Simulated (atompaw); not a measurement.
## Logarithmic derivatives: Sr (Z = 38), PAW (atompaw)

atompaw 4.2.0.5 input, output lines left out:

```
Sr 38
GGA-PBESOL scalarrelativistic loggrid 1500 logderivrange -2 5 176
5 5 4 0 0 0
5 0 1.75
5 1 0.25
4 2 0
0 0 0
c
c
c
c
v
c
c
c
v
c
v
2
3.00 2.90 2.70 1.90
y
0.3
n
y
0.25
n
y
0.85
n
custom polynom gramschmidtortho sinc
3 0 vpsmatchnc
3.00
2.95
3.00
3.00
3.00
3.00
```

The phase is arctan(r·u′/u) with u = r·R(r), unwrapped; energies in Ry, scanned from -2 to 5 Ry. A pole is an energy at which the radial function vanishes at the test radius. The pseudo phase is shifted by a multiple of π to meet the all-electron one at the reference energy, and phase errors are pseudo minus all-electron; the curves can meet again beyond the range given. Levels narrower than the energy grid can be missing from the lists of poles.

Task: For each channel, where are the poles, and over which energies does the pseudopotential scatter like the atom?

Result:

```
channel  radius (bohr)  reference energy (Ry)  poles, all-electron  poles, pseudo  unbroken range about the reference energy with phases within 0.05 rad  phase error 1 Ry above the reference energy (rad)
      s           3.00                  -0.27                 2.30           2.26                                                              below 3.5                                             -0.000
      p           3.00                  -0.10          -1.57, 3.32    -1.58, 3.21                                                            -1.6 to 4.6                                             -0.001
      d           3.00                  -0.11                 0.58           0.58                                                        the whole range                                             +0.000
```

Note: ghost states, extra bound levels that the all-electron valence spectrum of the same l lacks: s at -44.3 eV, p at -23.4 eV. A true bound ghost makes a file unfit for plane-wave use.

Phases in the s channel:

```
E (Ry)  all-electron  pseudo
 -2.00         1.319   1.317
 -1.76         1.293   1.292
 -1.52         1.262   1.261
 -1.28         1.222   1.222
 -1.04         1.170   1.169
 -0.80         1.094   1.093
 -0.56         0.975   0.975
 -0.32         0.768   0.768
 -0.08         0.374   0.374
  0.16        -0.260  -0.260
  0.40        -0.807  -0.807
  0.64        -1.106  -1.106
  0.88        -1.267  -1.268
  1.12        -1.366  -1.366
  1.36        -1.432  -1.432
  1.60        -1.480  -1.481
  1.84        -1.517  -1.519
  2.08        -1.547  -1.550
  2.32        -1.573  -1.578
  2.56        -1.597  -1.604
  2.80        -1.619  -1.629
  3.04        -1.640  -1.657
  3.28        -1.662  -1.690
  3.52        -1.686  -1.733
  3.76        -1.712  -1.803
  4.00        -1.743  -1.959
  4.24        -1.781  -2.699
  4.48        -1.831  -4.273
  4.72        -1.902  -4.563
  4.96        -2.013  -4.662
```

The atompaw run behind this needed 5 s (wall time) on one thread of Intel Xeon 6975P-C. Launch command: `atompaw < Sr.input > Sr.log`. The machine was shared with other jobs.
